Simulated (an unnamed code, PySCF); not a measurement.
Gas-phase reaction 3 R1 → 2 P1, each structure at its B3LYP-D3(BJ)/def2-TZVP stationary point, reached from a drawn start (curvature not checked).
R1, O2Si2 (charge 0, multiplicity 1):
```tsv
atom	x (Å)	y (Å)	z (Å)
Si	1.2298	0.0000	0.0000
O	0.0000	1.1727	0.0000
Si	-1.2298	0.0000	0.0000
O	0.0000	-1.1727	0.0000
```
P1: O3Si3 (SMILES [o+]1[si-][o+][si-][o+][si-]1), charge 0, multiplicity 1.

P less R. No zero-point or thermal terms.

Cores are frozen in the correlated methods. CBS(a, b) extrapolates the correlation energy as X⁻³ and adds the Hartree–Fock energy of set b.

Codes used: the unnamed code with Gaussian orbitals; PySCF for the D3/D4 terms. Each number belongs to the level named beside it.

**Question.** Give the reaction energy at the level CCSD(T)/CBS(cc-pV(T+d)Z, cc-pV(Q+d)Z).

**Answer.** -66.1 kcal/mol

**Question.** Give the reaction energy at the level B2PLYP-D3(BJ)/def2-TZVPP.

**Answer.** -70.5 kcal/mol

**Question.** Estimate the reaction energy that SCS-MP2/cc-pV(Q+d)Z returns for this input.

**Answer.** -63.5 kcal/mol
